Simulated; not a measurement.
C2H7BSe (`CCB[SeH]`) at its PBE0-D4/def2-TZVP geometry, where that method's forces vanish. Total charge 0; spin multiplicity 1.

```xyz
11

C     1.1123    0.4636   -0.9101
C    -0.2556    0.3939   -0.2301
B    -0.2494   -0.3733    1.1274
Se   -1.5987   -1.5961    1.7189
H     1.4598   -0.5304   -1.2018
H     1.0797    1.0784   -1.8127
H     1.8641    0.8890   -0.2414
H    -1.0124    0.0131   -0.9228
H    -0.5761    1.4171    0.0229
H     0.6255   -0.2193    1.9302
H    -2.4493   -1.5360    0.5195
```

**Question.** What forces (eV/Å) does ωB97M-V/def2-TZVPP give on these atoms? (An estimate is asked.)

**Answer.** Computed: 
```
C1   0.183  0.014 -0.103
C2  -0.191  0.060  0.004
B3   0.104  0.004  0.126
Se4 -0.082  0.000 -0.098
H5  -0.022  0.073  0.020
H6   0.007 -0.054  0.075
H7  -0.057 -0.031 -0.045
H8   0.055  0.017  0.053
H9   0.021 -0.076 -0.013
H10 -0.092 -0.010 -0.112
H11  0.076  0.003  0.092
```

Wall times of runs on this molecule (11 atoms): PBE0-D4/def2-TZVPP single point, 2.9 s; wB97M-V/def2-TZVPP single point, 11 s; PBE0-D4/def2-TZVP relaxation, 18 s. They ran on 4 threads of Arm Neoverse V1. The hosts were shared, and the program was a development build.
